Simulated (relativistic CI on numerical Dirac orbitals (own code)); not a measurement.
## Calculated levels, Rf11+

Method of calculation: Dirac-Coulomb-Breit CI, KLI orbitals optimised for each configuration, a model potential for QED, unscaled Slater integrals (own radial code, finite nucleus).

CI space (outside the closed core [Xe] 4f14 5d10): 5f7.6s2.6p6, 5f9.6s2.6p4, 5f8.6s2.6p5, 5f9.6s.6p5, 5f8.6s.6p6, 5f6.6s2.6p6.7s, 5f8.6p6.7s, 5f6.6s2.6p6.8s. Levels of other configurations are missing.

```csv
No.,Configuration,Term,J,E (cm⁻¹),%,Next component (%),Lifetime (s)
41,5f9(6H°).6p4(3P),6H°,15/2,45359.3,26,15 6I°,1.50e-03
42,5f9(4M°).6p4(3P),6N°,25/2,45570.6,55,37 4O°,
43,5f9(6F°).6p4(3P),6D°,3/2,46005.3,21,14 4P°,1.50e-02
44,5f9(4G°).6p4(3P),4H°,13/2,46042.7,16,14 6G°,2.66e-03
45,5f9(6F°).6p4(1D),6F°,5/2,46462.9,16,15 4G°,4.04e-03
46,5f9(6H°).6p4(3P),4G°,9/2,46636.5,21,19 4F°,1.29e-02
47,5f9(6H°).6p4(3P),4H°,9/2,47130.5,12,12 6D°,6.72e-03
48,5f9(4L°).6p4(3P),6M°,23/2,47474.1,40,31 4N°,1.89e+00
49,5f9(6F°).6p4(3P),6F°,11/2,47876.1,23,19 4G°,4.82e-03
50,5f9(4G°).6p4(3P),6G°,3/2,48396.1,18,17 4F°,1.33e-02
51,5f9(2L°).6p4(3P),4K°,13/2,48947.1,13,12 6G°,1.73e-03
52,5f9(6F°).6p4(3P),4F°,9/2,49126.7,20,14 6D°,3.91e-03
53,5f9(4D°).6p4(3P),6F°,11/2,49132.8,26,20 8D°,4.57e-03
54,5f9(6F°).6p4(3P),4G°,7/2,49357.9,13,11 2F°,5.71e-03
55,5f9(6F°).6p4(3P),4D°,3/2,51010.8,29,15 6F°,1.61e-02
56,5f9(6H°).6p4(3P),6H°,7/2,51549.8,13,11 4F°,3.75e-03
57,5f9.6s2.6p4,6G°,5/2,51693.3,15,12 4D°,6.00e-03
58,5f9(4K°).6p4(1D),4L°,19/2,51994.6,32,22 6K°,2.63e-03
59,5f9(4G°).6p4(1S),4G°,11/2,52295.6,19,11 2H°,5.73e-03
60,5f9.6s2.6p4,4D°,7/2,52547.7,16,11 6G°,8.50e-03
61,5f9(2H°).6p4(3P),4I°,15/2,53013.9,17,14 2K°,2.75e-03
62,5f9(4K°).6p4(3P),4K°,17/2,53128.9,35,17 4L°,1.02e-02
63,5f9(4F°).6p4(3P),6D°,1/2,53161.8,27,22 4D°,3.70e-03
64,5f9(6H°).6p4(3P),4G°,11/2,53715.8,13,11 4K°,2.25e-03
65,5f9(4L°).6p4(3P),4M°,21/2,54556.2,38,32 6L°,4.17e-02
66,5f9(4H°).6p4(1D),4K°,17/2,54623.1,23,19 4L°,4.00e-03
67,5f9(4D°).6p4(3P),4F°,9/2,54783.5,15,10 4G°,2.73e-03
68,5f9(4M°).6p4(1D),4L°,19/2,54853.0,40,17 4M°,1.08e-01
69,5f9(6F°).6p4(3P),8D°,3/2,55979.4,19,12 2D°,4.23e-03
70,5f9(6H°).6p4(3P),6G°,9/2,56018.7,17,13 4G°,3.19e-03
71,5f9(2G°).6p4(3P),4H°,13/2,56267.7,15,13 4I°,1.50e-03
72,5f9(4P°).6p4(3P),4P°,5/2,56676.8,12,10 4G°,4.04e-03
73,5f9(6F°).6p4(1D),6G°,11/2,57257.4,16,14 6F°,2.06e-03
74,5f9(4G°).6p4(3P),4G°,5/2,57265.5,19,12 6H°,4.45e-03
75,5f9.6s2.6p4,4H°,13/2,57475.2,18,14 4I°,2.00e-03
76,5f9(4G°).6p4(3P),6H°,15/2,57476.1,19,16 6I°,7.90e-04
77,5f9(6H°).6p4(3P),4H°,7/2,57846.6,15,14 2G°,4.86e-03
78,5f9(4M°).6p4(1D),4N°,23/2,58566.7,39,32 6M°,5.79e-02
79,5f9(4P°).6p4(3P),6P°,7/2,59260.2,12,11 4G°,4.70e-03
80,5f9(6P°).6p4(1D),6D°,9/2,59576.3,13,13 4I°,6.01e-03
81,5f9(4L°).6p4(3P),4L°,19/2,60342.4,34,15 4M°,4.50e-02
82,5f9(2H°).6p4(3P),4G°,5/2,60589.3,20,16 2F°,4.88e-03
83,5f9(4M°).6p4(3P),4M°,21/2,60826.5,44,16 2N°,6.43e-02
84,5f9(2I°).6p4(3P),4H°,7/2,61204.0,14,10 2G°,2.42e-03
85,5f9(4G°).6p4(3P),6H°,15/2,61488.5,22,19 4I°,2.97e-03
```

Energies count from the lowest computed level; ° marks odd parity; lifetimes are radiative, by E1, M1, E2, M2 decay to levels of this space only. Percentages are summed over parent terms; the parents shown are those of the largest component, closed shells are left out there.

The mean weight of the leading LS term, summed over parents, in these 45 levels is 22 %, and that of the leading jj configuration (from the same eigenvectors) 65 %, so jj coupling describes them better and the LS labels are nominal.

At this charge energies of transitions that change n are usually good to better than 1 %, and those within a shell (Δn = 0) to a few per cent. Terms inside the open d or f shell come out 10 to 20 % too wide with unscaled integrals. Levels and lines within the n = 5 or 6 shells can be off by up to 10 % or somewhat more, and those that change n by about 2 %, since core polarisation is missing. The computed lowest level isn't the tabulated ground level, which NIST ASD gives as 5f7 8S°7/2.

LS names give the leading component of a level, which can be under half, so a name can repeat, a term be missing and a line seem to break the LS rules.

Time and hardware: the run behind this needed 19 s on one thread (processor not recorded).
